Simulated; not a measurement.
Calculated with an electronic-structure code (gas phase, PBE0-D4/def2-TZVP geometries, no zero-point term in ΔE). CBS: MP2 limit from def2 TZ/QZ plus the TZ coupled-cluster correction, frozen cores. This one scheme is used for every species. DFT in def2-TZVPP. For Ga outer-core shells are correlated without core-valence functions, which leaves a few kJ/mol of doubt a bond. Scalar relativity is left out up to krypton. Each species was taken in one conformer, which may not be the lowest.

Reaction (cleavage of the Si–Ga bond): `[F][Ga]([SiH3])[Cl]` + `C#CO` → `C#CO[SiH3]` + `[F][GaH][Cl]`

`[F][Ga]([SiH3])[Cl]`:

Cartesian coordinates in Å:
```
F 1.084 1.455 -1.932
Ga 0.478 1.119 -0.322
Si -0.421 -1.024 0.244
Cl 0.660 2.818 0.962
H -0.839 -1.024 1.667
H -1.587 -1.292 -0.635
H 0.627 -2.051 0.016
```

`C#CO`:

```xyz
5

C     0.735    0.746    0.377
C     0.045   -0.167    0.023
O    -0.651   -1.208   -0.333
H     1.343    1.559    0.688
H    -1.473   -0.930   -0.754
```

`C#CO[SiH3]`:

Cartesian coordinates in Å:
```
C -0.038 1.673 1.553
C -0.393 0.701 0.949
O -0.794 -0.348 0.311
Si 0.076 -1.002 -0.972
H 0.269 2.534 2.095
H -0.729 -2.164 -1.398
H 1.417 -1.406 -0.492
H 0.192 0.011 -2.046
```

`[F][GaH][Cl]`:

```xyz
4

F    -0.845   -1.348   -0.663
Ga    0.139   -0.038   -0.065
Cl   -0.929    1.330    1.156
H     1.634    0.055   -0.428
```

```
       level  ΔE (kJ/mol)
CAM-B3LYP-D4        -65.3
MP2/def2-SVP        -58.9
```

What does CCSD(T)/CBS give? (Estimate.)

Computed: -59.5 kJ/mol. The listed levels differ from it by -5.8, 0.6 kJ/mol.

Largest T1 diagnostic among the species: 0.013.

In def2-TZVPP, CCSD(T) changes the Hartree–Fock value by +21.2 kJ/mol (the triples alone add +2.4 kJ/mol) and MP2 changes it by +13.1 kJ/mol. At CCSD(T), def2-SVP lies +8.5 kJ/mol from the extrapolated value and def2-TZVPP −1.8 kJ/mol. From BLYP to BHLYP (50 % exact exchange), in def2-TZVPP and without D4, ΔE moves by −16.2 kJ/mol.

CCSD(T)/CBS has its own doubt, a few kJ/mol and more with outer-core shells, so smaller differences from it don't rank the levels.

Wall-clock times of runs on species here (4 to 8 atoms): CCSD(T)/def2-SVP single point (4 runs), 0.3 to 2.5 s each; PBE0-D4/def2-TZVPP single point (4 runs), 0.45 to 2.2 s each; CAM-B3LYP-D4/def2-TZVPP single point (4 runs), 0.55 to 2.7 s each; PBE0-D4/def2-TZVP relaxation (4 runs), 3.5 to 17 s each; CCSD(T)/def2-TZVPP single point (4 runs), 2.7 to 42 s each; PBE0-D4/def2-TZVP vibrational analysis (4 runs), 10 to 81 s each. They ran on 2 to 4 threads of Arm Neoverse V2 (where recorded). Some hosts were shared with other jobs. The program was a development build.
